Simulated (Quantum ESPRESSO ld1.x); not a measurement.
Results of a calculation; reference values are marked as such.
ld1.x (Quantum ESPRESSO 7.5) input

```
 &input
    zed=87.0,
    iswitch=1,
    rel=0,
    dft='SLA-VWN',
    config='[Ar] 3d10 4s2',
    prefix='ld1',
    max_out_wfc=37,
    file_charge='ld1.rho',
 /
```

Output (excerpt):

```
     Program LD1 v.7.5 starts

     --------------------------- All-electron run ----------------------------

     atomic number is 87.00
     dft =SLA-VWN   lsd =0 sic =0 latt =0  beta=0.20 tr2=1.0E-14
     Exchange-correlation= SLA-VWN
                           (   1   2   0   0   0   0   0)
     mesh =2009 r(mesh) =  99.29467 a.u. xmin = -7.00 dx = 0.00800
     1 Ry =  13.60569312 eV

     n l     nl                  e(Ry)          e(Ha)          e(eV)
     1 0     1S 1( 2.00)     -6809.5863     -3404.7931    -92649.1413
     2 0     2S 1( 2.00)     -1361.7657      -680.8828    -18527.7662
     2 1     2P 1( 6.00)     -1324.3080      -662.1540    -18018.1284
     3 0     3S 1( 2.00)      -500.1695      -250.0847     -6805.1525
     3 1     3P 1( 6.00)      -482.7884      -241.3942     -6568.6709
     3 2     3D 1(10.00)      -451.0548      -225.5274     -6136.9132
     4 0     4S 1( 2.00)      -255.7063      -127.8532     -3479.0616

     final scf error:  9.4E-15 reached in  14 iterations

     Etot =  -39721.765316 Ry,  -19860.882658 Ha, -540442.149189 eV

     Ekin =   39715.581943 Ry,   19857.790972 Ha,  540358.020120 eV
     Encl =  -85603.367074 Ry,  -42801.683537 Ha,-1164693.142700 eV
     Eh   =    6685.173282 Ry,    3342.586641 Ha,   90956.416153 eV
     Exc  =    -519.153467 Ry,    -259.576734 Ha,   -7063.442762 eV

     normalization and overlap integrals

     s(1S/1S) =  1.000000  <r> =   0.0174  <r2> =    0.0004  r(max) =   0.0116
     s(2S/2S) =  1.000000  <r> =   0.0728  <r2> =    0.0062  r(max) =   0.0627
     s(2P/2P) =  1.000000  <r> =   0.0614  <r2> =    0.0046  r(max) =   0.0485
     s(3S/3S) =  1.000000  <r> =   0.1782  <r2> =    0.0361  r(max) =   0.1676
     s(3P/3P) =  1.000000  <r> =   0.1688  <r2> =    0.0328  r(max) =   0.1573
     s(3D/3D) =  1.000000  <r> =   0.1462  <r2> =    0.0247  r(max) =   0.1227
     s(4S/4S) =  1.000000  <r> =   0.3403  <r2> =    0.1300  r(max) =   0.3417

     ------------------------ End of All-electron run ------------------------
```

Run on one thread of a shared host, so times are rough (Intel(R) Xeon(R) Processor @ 2.60GHz): 0.49 s of CPU time, 1.1 s wall, 14 iterations on 2009 mesh points.
